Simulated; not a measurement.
Series: Si29H36 with surface Si-H replaced by Si-Br. All species are isolated molecules in the gas phase. Each species was relaxed from one start; no search for lower structures was made at this level. All members: neutral, multiplicity 1. Level: PBE0-D3(BJ)/def2-SVP // PBE-D3(BJ)/def2-SVP, beside PBE-D3(BJ)/def2-SVP at the same geometries.

| species | HOMO–LUMO gap, PBE (eV) | HOMO–LUMO gap, PBE0-D3(BJ) (eV) |
|---|---|---|
| Si29H24(Br)12 nanodot, groups spread as far apart as possible | 2.62 | 4.26 |
| Si29H27(Br)9 nanodot, groups spread as far apart as possible | 2.78 | 4.41 |
| Si29H30(Br)6 nanodot, groups spread as far apart as possible | 3.12 | withheld |
| Si29H34(Br)2 nanodot, groups spread as far apart as possible | 3.46 | 5.08 |
| Si29H35(Br)1 nanodot, groups spread as far apart as possible | 3.60 | 5.21 |
| Si29H36 nanodot | 3.78 | 5.35 |

### Question
Fit y = a + b·x, y being the HOMO–LUMO gap at the first level, to the 5 complete rows by least squares, with x = the PBE value in eV. Give a, b and the rms residual, and predict the withheld value.

### Answer
Means of the 5 rows: x̄ = 3.248, ȳ = 4.862 eV. Σ(x − x̄)² = 1.0653 and Σ(x − x̄)(y − ȳ) = 1.0179, so b = 0.956 and a = ȳ − b·x̄ = 1.757 eV. The rms residual is 0.013 eV. At x = 3.12 the line gives 4.74 eV. The run for Si29H30(Br)6 nanodot, groups spread as far apart as possible gave 4.76 eV, so the line is off by 0.02 eV, within twice the rms residual.

Codes: unnamed code.
